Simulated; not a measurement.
The numbers below are computed, except where a source is named.
Ds9+, configuration [Rn] 5f14 6d(3/2: 1, 5/2: 0) (the NIST ground configuration). Level of theory: Dirac Kohn-Sham, relativistic LDA (MacDonald-Vosko exchange, VWN5 correlation), spin-unpolarised, spherical densities, finite nucleus; Fermi nuclear charge, rms radius 6.05 fm (estimated from 0.836 A^(1/3) + 0.57 fm) (a radial shooting solver on a logarithmic mesh with Libxc functionals).

Unscreened Slater integrals over Kohn-Sham orbitals (hartree). Large and small components are both included. Empty in this configuration: 6d5/2.

integral            value
F0(6d3/2,6d3/2)   0.63299
F2(6d3/2,6d3/2)   0.34899
F0(6d3/2,6p3/2)   0.67814
F2(6d3/2,6p3/2)   0.36485
G1(6d3/2,6p3/2)   0.44730
G3(6d3/2,6p3/2)   0.28591
F0(6d3/2,5f7/2)   0.76141
F2(6d3/2,5f7/2)   0.26739
G3(6d3/2,5f7/2)  0.093132
G5(6d3/2,5f7/2)  0.075506
F0(6d3/2,5f5/2)   0.76417
F2(6d3/2,5f5/2)   0.26241
G1(6d3/2,5f5/2)  0.096092
G3(6d3/2,5f5/2)  0.088192
F0(6d3/2,6d5/2)   0.62092
F2(6d3/2,6d5/2)   0.34193
G2(6d3/2,6d5/2)   0.34030
G4(6d3/2,6d5/2)   0.23479
F0(6p3/2,6p3/2)   0.73967
F2(6p3/2,6p3/2)   0.40966
F0(6p3/2,5f7/2)   0.86342
F2(6p3/2,5f7/2)   0.34917
G2(6p3/2,5f7/2)   0.15981
G4(6p3/2,5f7/2)   0.13024
F0(6p3/2,5f5/2)   0.86742
F2(6p3/2,5f5/2)   0.34398
G2(6p3/2,5f5/2)   0.15049
G4(6p3/2,5f5/2)   0.12389
F0(6p3/2,6d5/2)   0.66218
F2(6p3/2,6d5/2)   0.35068
G1(6p3/2,6d5/2)   0.41524
G3(6p3/2,6d5/2)   0.26618
F0(5f7/2,5f7/2)    1.2021
F2(5f7/2,5f7/2)   0.61392
F4(5f7/2,5f7/2)   0.40961
F6(5f7/2,5f7/2)   0.30450
F0(5f7/2,5f5/2)    1.2154
F2(5f7/2,5f5/2)   0.62013
F4(5f7/2,5f5/2)   0.41373
G2(5f7/2,5f5/2)   0.61831
G4(5f7/2,5f5/2)   0.41272
G6(5f7/2,5f5/2)   0.30686
F0(5f7/2,6d5/2)   0.73761
F2(5f7/2,6d5/2)   0.24924
F4(5f7/2,6d5/2)   0.13090
G1(5f7/2,6d5/2)  0.087167
G3(5f7/2,6d5/2)  0.081515
G5(5f7/2,6d5/2)  0.066853
F0(5f5/2,5f5/2)    1.2292
F2(5f5/2,5f5/2)   0.62712
F4(5f5/2,5f5/2)   0.41856
F0(5f5/2,6d5/2)   0.74016
F2(5f5/2,6d5/2)   0.24449
F4(5f5/2,6d5/2)   0.12698
G1(5f5/2,6d5/2)  0.081208
G3(5f5/2,6d5/2)  0.077247
G5(5f5/2,6d5/2)  0.063698
F0(6d5/2,6d5/2)   0.60982
F2(6d5/2,6d5/2)   0.33675
F4(6d5/2,6d5/2)   0.23233

Time and hardware: the calculation behind this took 0.15 s of wall time on one thread (processor not recorded).
